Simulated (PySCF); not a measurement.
## Circular dichroism: `CO[C@@H]1C[C@H](C)[S@@]1=O`, C5H10O2S

Molfile (atoms numbered from 1):
```
C5H10O2S
     RDKit          3D

 18 18  0  0  0  0  0  0  0  0999 V2000
   -2.9084   -0.0591   -0.5440 C   0  0  0  0  0  0  0  0  0  0  0  0
   -1.7058    0.6715   -0.6102 O   0  0  0  0  0  0  0  0  0  0  0  0
   -0.8196    0.3759    0.3948 C   0  0  2  0  0  0  0  0  0  0  0  0
    0.5293    1.0666    0.2639 C   0  0  0  0  0  0  0  0  0  0  0  0
    1.4014   -0.1299    0.6379 C   0  0  2  0  0  0  0  0  0  0  0  0
    2.6210   -0.3735   -0.2118 C   0  0  0  0  0  0  0  0  0  0  0  0
    0.0066   -1.3490    0.2851 S   0  0  0  0  0  4  0  0  0  0  0  0
    0.1022   -1.7169   -1.1258 O   0  0  0  0  0  0  0  0  0  0  0  0
   -3.4330    0.1328    0.4000 H   0  0  0  0  0  0  0  0  0  0  0  0
   -3.5188    0.2756   -1.3795 H   0  0  0  0  0  0  0  0  0  0  0  0
   -2.7154   -1.1332   -0.6364 H   0  0  0  0  0  0  0  0  0  0  0  0
   -1.2658    0.4437    1.3969 H   0  0  0  0  0  0  0  0  0  0  0  0
    0.6763    1.3377   -0.7814 H   0  0  0  0  0  0  0  0  0  0  0  0
    0.6548    1.9550    0.8837 H   0  0  0  0  0  0  0  0  0  0  0  0
    1.6085   -0.1782    1.7063 H   0  0  0  0  0  0  0  0  0  0  0  0
    3.2219   -1.1844    0.1932 H   0  0  0  0  0  0  0  0  0  0  0  0
    3.2350    0.5232   -0.2753 H   0  0  0  0  0  0  0  0  0  0  0  0
    2.3011   -0.6514   -1.2161 H   0  0  0  0  0  0  0  0  0  0  0  0
  1  2  1  0
  2  3  1  0
  3  4  1  0
  4  5  1  0
  5  6  1  0
  7  5  1  6
  7  8  2  0
  7  3  1  0
  1  9  1  0
  1 10  1  0
  1 11  1  0
  3 12  1  1
  4 13  1  0
  4 14  1  0
  5 15  1  1
  6 16  1  0
  6 17  1  0
  6 18  1  0
M  END
```

Computed, not measured: TDDFT CAM-B3LYP/def2-SVPD circular dichroism and optical rotation, one conformer, gas phase in PySCF. Geometry: GFN2-xTB.

The molecule is flexible and this is one conformer; a measurement averages over conformers.

Task: What are the CIP labels of the stereocentres?

Result: C3 S, C5 S, S7 S.

Task: Which excitations and rotatory strengths does the calculation give?

Result: Rotatory strengths R in 10⁻⁴⁰ esu² cm², velocity form and length form (origin at the centre of mass); f in length form.
```tsv
state	E (eV)	λ (nm)	f	R (velocity)	R (length)	main
1	5.19	239	0.044	-18.9	-19.7	HOMO→LUMO 0.75, HOMO→LUMO+4 0.11
2	5.44	228	0.004	+10.8	+10.3	HOMO→LUMO+2 0.60, HOMO→LUMO+1 0.20
3	6.12	203	0.056	-14.8	-15.3	HOMO→LUMO+1 0.62, HOMO→LUMO+2 0.21
4	6.34	196	0.0004	-6.4	-5.3	HOMO−1→LUMO+2 0.60, HOMO−1→LUMO+1 0.19
5	6.39	194	0.026	+25.0	+25.4	HOMO−1→LUMO 0.59, HOMO→LUMO+3 0.12
6	6.77	183	0.039	+46.6	+46.7	HOMO→LUMO+3 0.58, HOMO−1→LUMO 0.20
7	7.00	177	0.001	+4.2	+4.6	HOMO−1→LUMO+1 0.48, HOMO−1→LUMO+2 0.14
8	7.18	173	0.002	+2.4	+3.4	HOMO→LUMO+4 0.42, HOMO−1→LUMO+1 0.21
```

Among the states computed, the strongest CD band (largest |R|) is state 6. The largest dissymmetry factor in size, g = 4R/(D+G), with D and G the electric and magnetic dipole strengths, is +0.056 for state 7 (velocity form, f = 0.0008), among bands with |R| over 0.5. The mirror image has the same energies and oscillator strengths and all R with the opposite sign.

Cost: the PySCF run behind this (18 atoms in its input) took 2 min (wall time) on one thread of Intel Xeon Platinum 8259CL, with a peak memory of 1.2 GiB. The host was shared with other jobs.
